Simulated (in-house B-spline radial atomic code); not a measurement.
Atomic self-consistent-field run: Fr V (Fr4+). Method: Dirac-Kohn-Sham BHandHLYP, spherical fractional occupations, Fermi nucleus of rms radius 5.6951 fm. Calculated with an all-electron radial atomic-structure program (B-spline basis).

Command:
```bash
python run_scf.py task.json out
```
Settings (nuclear radius in fm, mass in u):
```
Z                87
configuration    [Xe] 4f14 5d10 6s2 6p3
hamiltonian      dirac
method           bhandhlyp
spin_polarised   False
nucleus          fermi
rms_radius       5.6951
atomic_mass      223.01973
speed_of_light   137.035999084
```

Output (hartree, bohr):
```
 radial grid: 73 intervals, B-splines of order 8, outer radius 40.8511 bohr

 iter        energy (Eh)    residual
    1      -24308.821891    1.25e+00
    2      -24311.885905    1.37e-01
    3      -24312.210349    3.71e-02
    4      -24312.241735    1.45e-02
    5      -24312.245464    4.38e-03
    6      -24312.245895    5.64e-04
    7      -24312.245899    1.77e-04
    8      -24312.245900    1.47e-05
    9      -24312.245900    2.32e-07

 total energy                    -24312.24590
 kinetic                           28934.8533
 electron-nucleus                 -61910.9798
 Hartree                            9092.9589
 exact exchange                     -210.4251
 exchange-correlation               -218.6532

 first-order corrections (not in the total)
   Gaunt                            34.3020
   retardation                      -3.6317
   frequency dependence             -0.7552
   self-energy                      26.7459
   Uehling                          -6.1441
   Wichmann-Kroll                    0.3057
   recoil                            0.0349

 orbital      occ     eigenvalue          <r>       <r^2>       <1/r>     <1/r^2>       r_max    small
 1s1/2      2.000     -3730.6165    0.0148034  0.00030572     111.264       32480    0.008955  1.12e-01
 2s1/2      2.000      -686.3323    0.0614712  0.00454385     27.8208     4924.03     0.05276  2.61e-02
 2p1/2      2.000      -660.3283    0.0501423  0.00316879      27.761      1561.4     0.03818  2.62e-02
 2p3/2      4.000      -553.3387    0.0596791  0.00433969     21.3597      625.54     0.04647  2.26e-02
 3s1/2      2.000      -171.8605     0.159754   0.0293568     10.1793     1149.69      0.1485  8.88e-03
 3p1/2      2.000      -160.0402     0.150606   0.0265462     10.0846     375.357       0.138  8.83e-03
 3p3/2      4.000      -135.6239     0.167836   0.0327436     8.40435     152.921      0.1545  7.79e-03
 3d3/2      4.000      -116.5251     0.145353   0.0247993     8.29668     86.5832      0.1195  7.67e-03
 3d5/2      6.000      -111.4579     0.150517   0.0264651     7.93872     77.6772       0.124  7.39e-03
 4s1/2      2.000       -43.5095     0.349909    0.138307     4.33971     304.996      0.3321  3.13e-03
 4p1/2      2.000       -38.2520     0.349582    0.139151     4.22998     98.3583      0.3289  3.03e-03
 4p3/2      4.000       -32.0328      0.38421    0.167726     3.66151     40.6873      0.3613  2.65e-03
 4d3/2      4.000       -23.5202     0.384398    0.170435     3.47137      21.896      0.3507  2.44e-03
 4d5/2      6.000       -22.3578     0.395245    0.179953     3.34629     19.6467      0.3604  2.34e-03
 5s1/2      2.000       -10.1654     0.752923    0.633761     1.85958     71.2244      0.7062  9.14e-04
 5p1/2      2.000        -8.1874     0.791653    0.704048     1.74592     21.6819      0.7326  8.27e-04
 5p3/2      4.000        -6.8512     0.871162    0.852152     1.54137      9.0901      0.8038  7.03e-04
 4f5/2      6.000       -11.2006     0.393844    0.183134     3.04453     11.3279      0.3125  1.98e-03
 4f7/2      8.000       -10.9170      0.39947    0.188272     2.99738     10.9475      0.3169  1.94e-03
 5d3/2      4.000        -3.9284      1.00739     1.15487     1.30698     4.09191      0.8907  5.26e-04
 5d5/2      6.000        -3.7392       1.0385     1.22706     1.26101     3.65604      0.9167  4.97e-04
 6s1/2      2.000        -2.5532      1.69316     3.19264    0.774519     13.7902       1.558  2.11e-04
 6p1/2      1.000        -1.9040      1.89749     4.02126      0.6834     3.72813        1.72  1.68e-04
 6p3/2      2.000        -1.6836      2.08953     4.86789    0.610938     1.60027       1.899  1.39e-04
```

Cost of the run: 2.7 s on 1 thread of Arm Neoverse V1 (shared host).

For the Dirac Hamiltonian the kinetic term is c α·p + (β - 1)c².

Caution: exact exchange at fractional occupations of open shells leaves self-interaction of up to several eV.
